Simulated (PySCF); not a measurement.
Rigid-rotor lines calculated for a species of formula C4H4OS3 (commonest isotopes; B3LYP/def2-SVPD in PySCF (dipole) on a GFN2-xTB geometry, gas phase), labelled J(Ka,Kc):

| transition | MHz |
| --- | --- |
| 1(0,1) ← 0(0,0) | 1504.0 |
| 2(0,2) ← 1(0,1) | 2988.7 |
| 2(1,1) ← 1(1,0) | 3222.8 |
| 1(1,1) ← 0(0,0) | 3182.3 |
| 2(1,2) ← 1(1,1) | 2793.2 |

Problem. Find the rotational constants.

Solution. 1(0,1) ← 0(0,0) is B + C, 2(1,1) ← 1(1,0) is 3B + C and 2(1,2) ← 1(1,1) is B + 3C, so B − C is half the difference of the last two, 214.8 MHz. 1(1,1) ← 0(0,0) is A + C. A = 2537.7, B = 859.4, C = 644.6 MHz.

Problem. What moments of inertia, asymmetry and inertial defect follow?

Solution. I = 505379 MHz·u·Å² over each constant: Ia = 199.15, Ib = 588.06, Ic = 784.00 u·Å²; κ = (2B − A − C)/(A − C) = -0.773 (asymmetric top); Δ = Ic − Ia − Ib = -3.21 u·Å².

Problem. Which dipole components do these lines need?

Solution. μa and μb (a-type: ΔKa even, ΔKc odd; b-type: both odd). The calculation gives |μa| = 4.71 D, |μb| = 0.39 D, |μc| = 0.00 D.

Problem. Where do these fall, and of which type are they? 2(1,1) ← 2(1,2); 1(1,0) ← 1(0,1); 2(2,1) ← 1(1,0); 2(2,0) ← 1(1,1); 2(0,2) ← 1(1,1); 2(2,1) ← 2(1,2); 2(2,0) ← 2(1,1); 2(1,2) ← 1(0,1).

Solution. 
| transition | MHz | type | branch |
| --- | --- | --- | --- |
| 2(1,1) ← 2(1,2) | 644 | a | Q |
| 2(0,2) ← 1(1,1) | 1310 | b | R |
| 1(1,0) ← 1(0,1) | 1893 | b | Q |
| 2(1,2) ← 1(0,1) | 4472 | b | R |
| 2(2,0) ← 2(1,1) | 5054 | b | Q |
| 2(2,1) ← 2(1,2) | 5679 | b | Q |
| 2(2,1) ← 1(1,0) | 8258 | b | R |
| 2(2,0) ← 1(1,1) | 8492 | b | R |

Problem. Which structure gave them?

Solution. `COc1csc(=S)s1`, point group Cs. Three constants can't fix a structure by themselves; this is the one that was computed:
```xyz
12
C4H4OS3 angstrom
C      1.968    0.877    0.523
O      1.401   -0.399    0.305
C      0.102   -0.462   -0.008
C     -0.537   -1.624   -0.229
S     -2.223   -1.553   -0.626
C     -2.380    0.183   -0.562
S     -3.769    0.983   -0.847
S     -0.878    0.995   -0.156
H      1.896    1.500   -0.373
H      1.479    1.390    1.357
H      3.013    0.697    0.764
H     -0.071   -2.588   -0.174
```

The values belong to one conformer (point group Cs) with, in the numbering `[CH3:1][O:2][c:3]1[cH:4][s:5][c:6](=[S:7])[s:8]1`, C1–O2–C3–C4 180°. Whether it is a minimum is left open (no frequencies). No vibrational averaging or centrifugal distortion is included, and the geometry carries the error of its method. A rigid rotor knows nothing of internal rotation, which can split or shift real lines.

The TDDFT B3LYP/def2-SVPD run behind this (12 atoms in its input) took 40 s on one thread of Arm Neoverse V1, with a peak memory of 0.9 GiB. The host was shared, so the time is rough.
